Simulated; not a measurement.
Fl, 114 electrons, occupied as [Rn] 5f14 6d10 7s2 7p2 (a chosen configuration; the ground configuration is not known).

Method: scalar-relativistic Kohn-Sham, exchange-only LDA, spin-polarised, spherical densities, finite nucleus; open shells are filled with parallel spins first (spin-orbit coupling, left out, can overturn this in heavy ions); Fermi nuclear charge, rms radius 6.1 fm (estimated from 0.836 A^(1/3) + 0.57 fm); computed with a radial shooting solver on a logarithmic mesh with Libxc functionals.

Energy parts (eV):
part                   energy
total             -1338661.86
kinetic            1800244.62
electron-nucleus  -3594049.24
Hartree             473396.40
exchange            -18253.63

Orbitals (lengths in bohr, moments of r in powers of bohr; <r^-3> diverges for s and p1/2; r(90%) holds 90 % of the orbital's charge):
[
 {"orbital": "1s up", "occ.": "1", "eigenvalue (eV)": "-201678.1", "<r^2>": "0.0001319", "r(90%)": "0.0182", "<r^-3>": "-", "<r^4>": "5.547e-08"},
 {"orbital": "1s down", "occ.": "1", "eigenvalue (eV)": "-201678.1", "<r^2>": "0.0001319", "r(90%)": "0.0182", "<r^-3>": "-", "<r^4>": "5.547e-08"},
 {"orbital": "2s up", "occ.": "1", "eigenvalue (eV)": "-41429.04", "<r^2>": "0.001913", "r(90%)": "0.0632", "<r^-3>": "-", "<r^4>": "6.660e-06"},
 {"orbital": "2s down", "occ.": "1", "eigenvalue (eV)": "-41429.04", "<r^2>": "0.001913", "r(90%)": "0.0632", "<r^-3>": "-", "<r^4>": "6.660e-06"},
 {"orbital": "2p up", "occ.": "3", "eigenvalue (eV)": "-30724.33", "<r^2>": "0.002035", "r(90%)": "0.0669", "<r^-3>": "126600", "<r^4>": "8.423e-06"},
 {"orbital": "2p down", "occ.": "3", "eigenvalue (eV)": "-30724.33", "<r^2>": "0.002035", "r(90%)": "0.0669", "<r^-3>": "126600", "<r^4>": "8.423e-06"},
 {"orbital": "3s up", "occ.": "1", "eigenvalue (eV)": "-11152.65", "<r^2>": "0.01251", "r(90%)": "0.154", "<r^-3>": "-", "<r^4>": "0.0002385"},
 {"orbital": "3s down", "occ.": "1", "eigenvalue (eV)": "-11152.64", "<r^2>": "0.01251", "r(90%)": "0.154", "<r^-3>": "-", "<r^4>": "0.0002385"},
 {"orbital": "3p up", "occ.": "3", "eigenvalue (eV)": "-8304.869", "<r^2>": "0.01527", "r(90%)": "0.172", "<r^-3>": "33590", "<r^4>": "0.0003655"},
 {"orbital": "3p down", "occ.": "3", "eigenvalue (eV)": "-8304.864", "<r^2>": "0.01527", "r(90%)": "0.172", "<r^-3>": "33590", "<r^4>": "0.0003655"},
 {"orbital": "3d up", "occ.": "5", "eigenvalue (eV)": "-6638.280", "<r^2>": "0.01310", "r(90%)": "0.164", "<r^-3>": "2866", "<r^4>": "0.0002973"},
 {"orbital": "3d down", "occ.": "5", "eigenvalue (eV)": "-6638.277", "<r^2>": "0.01310", "r(90%)": "0.164", "<r^-3>": "2866", "<r^4>": "0.0002973"},
 {"orbital": "4s up", "occ.": "1", "eigenvalue (eV)": "-3213.731", "<r^2>": "0.05582", "r(90%)": "0.318", "<r^-3>": "-", "<r^4>": "0.004439"},
 {"orbital": "4s down", "occ.": "1", "eigenvalue (eV)": "-3213.726", "<r^2>": "0.05582", "r(90%)": "0.318", "<r^-3>": "-", "<r^4>": "0.004439"},
 {"orbital": "4p up", "occ.": "3", "eigenvalue (eV)": "-2293.071", "<r^2>": "0.07167", "r(90%)": "0.362", "<r^-3>": "9827", "<r^4>": "0.007409"},
 {"orbital": "4p down", "occ.": "3", "eigenvalue (eV)": "-2293.065", "<r^2>": "0.07167", "r(90%)": "0.362", "<r^-3>": "9828", "<r^4>": "0.007409"},
 {"orbital": "4d up", "occ.": "5", "eigenvalue (eV)": "-1660.010", "<r^2>": "0.07740", "r(90%)": "0.382", "<r^-3>": "792.6", "<r^4>": "0.009029"},
 {"orbital": "4d down", "occ.": "5", "eigenvalue (eV)": "-1660.005", "<r^2>": "0.07740", "r(90%)": "0.382", "<r^-3>": "792.6", "<r^4>": "0.009029"},
 {"orbital": "4f up", "occ.": "7", "eigenvalue (eV)": "-1080.779", "<r^2>": "0.06960", "r(90%)": "0.373", "<r^-3>": "186.1", "<r^4>": "0.008103"},
 {"orbital": "4f down", "occ.": "7", "eigenvalue (eV)": "-1080.774", "<r^2>": "0.06960", "r(90%)": "0.373", "<r^-3>": "186.1", "<r^4>": "0.008103"},
 {"orbital": "5s up", "occ.": "1", "eigenvalue (eV)": "-849.3149", "<r^2>": "0.2134", "r(90%)": "0.614", "<r^-3>": "-", "<r^4>": "0.06305"},
 {"orbital": "5s down", "occ.": "1", "eigenvalue (eV)": "-849.3059", "<r^2>": "0.2134", "r(90%)": "0.614", "<r^-3>": "-", "<r^4>": "0.06304"},
 {"orbital": "5p up", "occ.": "3", "eigenvalue (eV)": "-540.4728", "<r^2>": "0.2898", "r(90%)": "0.719", "<r^-3>": "2861", "<r^4>": "0.1178"},
 {"orbital": "5p down", "occ.": "3", "eigenvalue (eV)": "-540.4628", "<r^2>": "0.2898", "r(90%)": "0.719", "<r^-3>": "2861", "<r^4>": "0.1178"},
 {"orbital": "5d up", "occ.": "5", "eigenvalue (eV)": "-308.1688", "<r^2>": "0.3704", "r(90%)": "0.823", "<r^-3>": "204.8", "<r^4>": "0.1999"},
 {"orbital": "5d down", "occ.": "5", "eigenvalue (eV)": "-308.1554", "<r^2>": "0.3704", "r(90%)": "0.823", "<r^-3>": "204.8", "<r^4>": "0.1999"},
 {"orbital": "5f up", "occ.": "7", "eigenvalue (eV)": "-96.9351", "<r^2>": "0.5247", "r(90%)": "1.01", "<r^-3>": "35.87", "<r^4>": "0.4515"},
 {"orbital": "5f down", "occ.": "7", "eigenvalue (eV)": "-96.9181", "<r^2>": "0.5247", "r(90%)": "1.01", "<r^-3>": "35.88", "<r^4>": "0.4514"},
 {"orbital": "6s up", "occ.": "1", "eigenvalue (eV)": "-161.3529", "<r^2>": "0.8668", "r(90%)": "1.24", "<r^-3>": "-", "<r^4>": "1.047"},
 {"orbital": "6s down", "occ.": "1", "eigenvalue (eV)": "-161.3311", "<r^2>": "0.8668", "r(90%)": "1.24", "<r^-3>": "-", "<r^4>": "1.047"},
 {"orbital": "6p up", "occ.": "3", "eigenvalue (eV)": "-76.3583", "<r^2>": "1.367", "r(90%)": "1.57", "<r^-3>": "600.3", "<r^4>": "2.695"},
 {"orbital": "6p down", "occ.": "3", "eigenvalue (eV)": "-76.3342", "<r^2>": "1.365", "r(90%)": "1.57", "<r^-3>": "600.7", "<r^4>": "2.681"},
 {"orbital": "6d up", "occ.": "5", "eigenvalue (eV)": "-16.1007", "<r^2>": "2.806", "r(90%)": "2.34", "<r^-3>": "25.95", "<r^4>": "13.37"},
 {"orbital": "6d down", "occ.": "5", "eigenvalue (eV)": "-15.8375", "<r^2>": "2.721", "r(90%)": "2.29", "<r^-3>": "26.51", "<r^4>": "12.27"},
 {"orbital": "7s up", "occ.": "1", "eigenvalue (eV)": "-14.8816", "<r^2>": "5.445", "r(90%)": "3.20", "<r^-3>": "-", "<r^4>": "45.63"},
 {"orbital": "7s down", "occ.": "1", "eigenvalue (eV)": "-14.0186", "<r^2>": "5.188", "r(90%)": "3.10", "<r^-3>": "-", "<r^4>": "40.86"},
 {"orbital": "7p up", "occ.": "2", "eigenvalue (eV)": "-3.1612", "<r^2>": "15.56", "r(90%)": "5.59", "<r^-3>": "37.40", "<r^4>": "422.6"},
 {"orbital": "7p down", "occ.": "0", "eigenvalue (eV)": "-1.3972", "<r^2>": "16.03", "r(90%)": "5.72", "<r^-3>": "41.70", "<r^4>": "525.7"}
]

The highest occupied level is 7p up at -3.161 eV. The spin density at the nucleus is -156.7 e/bohr^3 (1s -2.1, 2s 0.9, 3s 0.3, 4s -0.1, 5s 0.1, 6s 2.2, 7s -158.0). The density falls to 0.001 e/bohr^3 at r = 4.89 bohr. Spin moment in Bohr magnetons: 2. Summed over all electrons, <r^2> = 95.09 bohr^2, which gives a Langevin (diamagnetic) susceptibility term of -75.3 x 10^-6 cm^3/mol. The electron density at the nucleus is 4.863e+07 e/bohr^3 (large components only).

Cost: the run behind this took 0.46 s on one thread (processor not recorded).
